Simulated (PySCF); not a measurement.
**How methods differ on the ionisation energy of Th⁴⁸⁺**

Th⁴⁸⁺ [Kr] 4d6 (5D) → Th⁴⁹⁺ [Kr] 4d5 (6S), as a difference of total energies. Computed with PySCF 2.14 in an uncontracted even-tempered set (18 s from 6.1 bohr⁻², ratio 2.5; 14 p from 8 bohr⁻², ratio 2.5; 8 d from 8 bohr⁻², ratio 2.5; 4 f from 36 bohr⁻², ratio 2.7; 3 g from 54 bohr⁻², ratio 2.7), with scalar relativity by spin-free X2C-1e. Correlated levels: outer shells: [Ar] 3d10 frozen; virtual orbitals above 40 to 60 times the deepest correlated orbital energy dropped. The calculations carry no spin-orbit coupling.

```tsv
method	ionisation energy (eV)
UHF	2679.5
LDA	2683.1
PBE	2683.2
PBE0	2682.8
MP2 (outer shells)	2679.8
```

Question: Estimate what SCS-MP2 (outer shells) gives.

Answer: 2679.9 eV, closest to MP2 (outer shells) among the rows shown.

Question: Estimate what r2SCAN gives.

Answer: 2682.1 eV, closest to PBE0 among the rows shown.

Spin-orbit coupling is strong in these open shells (close to jj coupling). The scalar numbers leave it out and a first-order estimate fails, so it can dominate the gap to the real levels.

Breit and QED terms and the two-electron picture change are absent.

For comparison: 2669 ± 4 eV (theoretical estimate listed by NIST; NIST Atomic Spectra Database, ionization energies).
